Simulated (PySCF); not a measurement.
An unknown is described by computed data only.

Elements present: C, F, H and Si. Monoisotopic mass: 158.0383 u.

| Property | Result |
| --- | --- |
| 13C NMR | chemical shifts (computed TMS as zero) by class: 114.4 (1 C), 93.8 (1 C), 85.3 (1 C), 25.5 (1 C), 6.0 (1 C), -12.7 (1 C) ppm [GIAO PBE0/pcSseg-1] |
| 1H NMR | chemical shifts (computed TMS as zero) by class: 5.49 (1 H), 4.92 (1 H), 4.48 (1 H), 4.29 (1 H), 2.09 (3 H), 1.82 (1 H), 0.76 (1 H), 0.20 (1 H), 0.05 (1 H) ppm [GIAO PBE0/pcSseg-1] |
| Dipole | 2.97 D [PBE0/pcSseg-1] |
| Rotational structure | rotational constants A, B, C: 2.476, 0.545, 0.499 GHz [GFN2-xTB] |
| NMR, other nuclei | isotropic shieldings of nuclei other than C and H, by class: 403 (1 F), 375 (1 Si), 376 (1 Si) ppm [GIAO PBE0/pcSseg-1] |

The electronic properties come from PySCF, for the isolated species, density fitting. Levels stand in brackets. The structure is a single GFN2-xTB conformer in the gas phase; no vibrational or solvent corrections. NMR values are class means; diastereotopic atoms form classes of their own.

Q: Which formula fits the mass and the elements?

A: C6H11FSi2 (calculated 158.0383). No other formula that holds each of these elements comes within 0.0003 u with a fitting electron parity and a possible valence count.

Q: What is the compound? Reason from the data.

A: Numbering: `[CH3:1][C:2]#[C:3][Si@@H:4]1[CH2:5][SiH2:6][C@@H:7]([F:8])[CH2:9]1`. Its formula, C6H11FSi2, gives 3 degrees of unsaturation: 1 ring and 2 π bonds in the structure found. 6 carbons fall into 6 classes; from least to most shielded: alkyne carbon [C2] (114.4 ppm), sp3 C–F carbon [C7] (93.8 ppm), alkyne carbon [C3] (85.3 ppm), ring sp3 carbon bound to silicon [C9] (25.5 ppm), propargylic carbon [C1] (6.0 ppm), ring sp3 carbon bound to silicon [C5] (-12.7 ppm). Hydrogen classes from least to most shielded: 1 H on an sp3 C–F carbon, C7 (5.49 ppm), 1 H on an SiH silicon, Si4 (4.92 ppm), 1 H on an SiH2 silicon, Si6 (4.48 ppm), 1 H on an SiH2 silicon, Si6 (4.29 ppm), 3 H on a propargylic carbon, C1 (2.09 ppm), 1 H on an sp3 carbon bound to silicon, C9 (1.82 ppm), 1 H on an sp3 carbon bound to silicon, C9 (0.76 ppm), 1 H on an sp3 carbon bound to silicon, C5 (0.20 ppm), 1 H on an sp3 carbon bound to silicon, C5 (0.05 ppm). The other shieldings belong to: 403 ppm, alkyl fluorine [F8]; 375 ppm, SiH silicon [Si4]; 376 ppm, SiH2 silicon [Si6]. The optimised geometry has point group C1 and is an asymmetric top. Structure: `CC#C[Si@@H]1C[SiH2][C@@H](F)C1`. Computed isomers that give other values at the same levels: `C#C[SiH2][Si@H]1C[C@H](CF)C1` (13C chemical shifts (computed TMS as zero) by class: 106.8 (1 C), 90.5 (1 C), 83.4 (1 C), 37.5 (1 C), 12.3 (2 C) ppm); `C#CCC[Si]1(F)C[SiH2]C1` (13C chemical shifts (computed TMS as zero) by class: 90.1 (1 C), 77.2 (1 C), 20.4 (1 C), 14.4 (1 C), 9.5 (2 C) ppm). The assignments are read from this structure; whether some other isomer fits the data as well wasn't checked. The mirror image fits equally.

Cost: 3 timed runs behind this (PBE0/pcSseg-1 NMR shielding; inputs of 20 atoms) took 79 s to 2.1 min of wall time each, on one thread of Arm Neoverse N1 or Intel Xeon at 2.5 GHz. The hosts were shared with other jobs.
